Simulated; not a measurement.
A set of 12 reactions (ligand exchange), with CCSD(T)/CBS values in kJ/mol:

```json
{"reaction": "`[F][Sn]([F])([F])[F]` + HCl → `[F][Sn]([F])([F])[Cl]` + H–F", "ΔE": "-45.5"}
{"reaction": "`[CH3][Al]([OH])[CH2]F` + `O[SiH3]` → `[CH3][Al]([OH])[O][SiH3]` + `CF`", "ΔE": "-191.1"}
{"reaction": "`C=C([SiH3])OC` + `C=NCS` → `C=NCS[SiH3]` + `C=COC`", "ΔE": "-65.1"}
{"reaction": "`[SiH3][O][Cd][Br]` + `O[SiH3]` → `[SiH3][O][Cd][O][SiH3]` + HBr", "ΔE": "120.3"}
{"reaction": "`C=C(F)[SiH2]N` + `NCN` → `NCN[SiH2]N` + `C=CF`", "ΔE": "-61.7"}
{"reaction": "`C[O][Sc]([CH3])[O][SiH3]` + HCl → `C[O][Sc]([Cl])[O][SiH3]` + CH₄", "ΔE": "-247.4"}
{"reaction": "`[OH][Sn][SH]` + `O[SiH3]` → `[OH][Sn][O][SiH3]` + H₂S", "ΔE": "-0.1"}
{"reaction": "`CB(S)C[SiH3]` + `B/C=C/O` → `B/C=C/O[SiH3]` + `CB(C)S`", "ΔE": "-62.9"}
{"reaction": "`C[SiH2]OCO` + H–F → `OCO[SiH2]F` + CH₄", "ΔE": "-150.1"}
{"reaction": "`[Cl][GeH2][I]` + HI → `[I][GeH2][I]` + HCl", "ΔE": "-15.8"}
{"reaction": "`CC[SiH](O)F` + PH₃ → `CC[SiH](O)P` + H–F", "ΔE": "137.4"}
{"reaction": "`[NH2][SnH]([F])[O][SiH3]` + `BOCO` → `BOCO[SiH3]` + `[NH2][SnH]([OH])[F]`", "ΔE": "20.8"}
```

Gas-phase electronic energies from the program, PBE0-D4/def2-TZVP geometries. CCSD(T)/CBS adds triple-zeta CCSD(T) − MP2 to the extrapolated MP2 energy (def2 sets, frozen cores). This one scheme is used for every species. Double bonds are as drawn, so ΔE can hold a change between cis and trans. DFT in def2-TZVPP. B3LYP here is the variant with VWN-RPA as its local correlation; programs differ in this. Elements past krypton have def2 core potentials. For Br, Cd, Ge, I, Sc, Sn outer-core shells are correlated without core-valence functions, which leaves a few kJ/mol of doubt a bond. Scalar relativity is left out up to krypton. Each species was taken in one conformer, which may not be the lowest.

Q: Give the mean, mean absolute and largest difference (level minus CCSD(T)/CBS, kJ/mol) for: PBE-D4, PBE0-D4, ωB97X-V, ωB97M-V, B2PLYP, PBE, r2SCAN, PBE0, B3LYP, HF/def2-TZVPP, MP2/def2-TZVPP, CCSD/def2-TZVPP, HF/CBS(def2), MP2/CBS(def2). (Best estimate.)

A: the program gave:
| level | mean | mean absolute | largest |
| --- | --- | --- | --- |
| PBE-D4 | 2.8 | 7.7 | 18.0 |
| PBE0-D4 | 1.9 | 5.8 | 11.7 |
| ωB97X-V | 1.2 | 3.6 | 7.4 |
| ωB97M-V | 1.8 | 3.1 | 8.1 |
| B2PLYP | -0.6 | 5.5 | 13.9 |
| PBE | 4.0 | 7.0 | 19.3 |
| r2SCAN | 0.6 | 4.9 | -11.5 |
| PBE0 | 3.0 | 5.1 | 14.0 |
| B3LYP | 1.2 | 6.7 | 17.7 |
| HF/def2-TZVPP | -1.0 | 14.7 | 37.9 |
| MP2/def2-TZVPP | -2.4 | 2.9 | -8.7 |
| CCSD/def2-TZVPP | 0.0 | 3.9 | 10.1 |
| HF/CBS(def2) | -1.4 | 15.3 | 39.8 |
| MP2/CBS(def2) | -2.3 | 2.9 | -5.7 |

The largest T1 diagnostic in the set is 0.017, for `[OH][Sn][SH]` (customary mark 0.02).

CCSD(T)/CBS is a level of theory with its own doubt, and the functionals carry their triple-zeta basis error, so these figures describe this set and don't rank the functionals.

Wall times of runs on species here (2 to 15 atoms): PBE-D4/def2-TZVPP single point (41 runs), 0.2 to 19 s each on 2 to 4 threads, plus one NVIDIA H100 GPU for 3 of the runs; B97M-V/def2-TZVPP single point (30 runs), 0.45 to 21 s each on 2 to 4 threads, plus one NVIDIA H100 GPU for 3 of the runs; PBE0-D4/def2-TZVP relaxation (41 runs), 0.6 s to 2 min each on 2 to 4 threads, plus one NVIDIA H100 GPU for 4 of the runs; PBE0-D4/def2-TZVP vibrational analysis (30 runs), 1.2 s to 3.6 min each on 2 to 4 threads, plus one NVIDIA H100 GPU for 3 of the runs. They ran on various AMD EPYC, Arm Neoverse and Intel Xeon processors (where recorded). Some hosts and some GPUs were shared with other jobs. The program was a development build.
